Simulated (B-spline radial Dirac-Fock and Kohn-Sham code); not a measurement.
# Photoemission from Db at Mg Kα (1253.6 eV), detector at θ = 60°, φ = 180°

System: the free dubnium atom, configuration [Rn] 5f14 6d3 7s2 (predicted ground configuration). These are calculated numbers from a radial B-spline solver; the model is Dirac-Hartree-Slater photoionisation with a Latter tail; cross sections with all multipoles, angular parameters from the dipole term and its interference with E2. Thresholds are orbital energies of the model. For linearly polarised light dσ/dΩ = σ/(4π) [1 + β P₂(cos θ) + (δ + γ cos²θ) sin θ cos φ], with θ from the polarisation vector and φ the angle between the beam and the projection of the electron momentum on the plane normal to the polarisation. The dipole factor is 1 + βP₂ and the non-dipole term is the rest of the bracket. Open shells are filled statistically over j.

```csv
subshell,threshold (eV),σ (kb),β,γ,δ,dipole factor,non-dipole term,dσ/dΩ (kb/sr)
4d5/2,1193.3,309,-0.07,-0.08,-0.053,1.008,+0.063,26.3
4f5/2,760.6,863,0.47,-0.07,-0.004,0.941,+0.020,66.0
4f7/2,735.3,1120,0.53,-0.08,-0.002,0.934,+0.019,84.7
5s,562.3,14.2,0.74,0.62,0.014,0.907,-0.147,0.862
5p1/2,473.0,9.35,0.30,0.55,0.040,0.962,-0.153,0.602
5p3/2,334.6,56.6,0.74,0.35,0.037,0.907,-0.107,3.60
5d3/2,203.0,60.4,0.53,0.24,0.034,0.934,-0.083,4.10
5d5/2,182.7,94.5,1.03,0.25,0.017,0.871,-0.069,6.03
5f5/2,32.53,91.6,0.93,-0.03,0.014,0.884,-0.005,6.41
5f7/2,28.93,116,0.97,-0.04,0.017,0.879,-0.006,8.06
6s,89.04,3.71,0.97,0.67,0.008,0.879,-0.151,0.215
6p1/2,60.07,2.23,0.66,0.76,-0.006,0.917,-0.159,0.135
6p3/2,36.04,9.78,0.91,0.36,0.014,0.886,-0.091,0.618
6d3/2,5.95,1.36,0.67,0.23,0.013,0.916,-0.062,0.0921
6d5/2,4.60,1.79,1.14,0.21,0.005,0.857,-0.050,0.115
7s,8.01,0.381,1.00,0.67,0.007,0.875,-0.150,0.0219
```
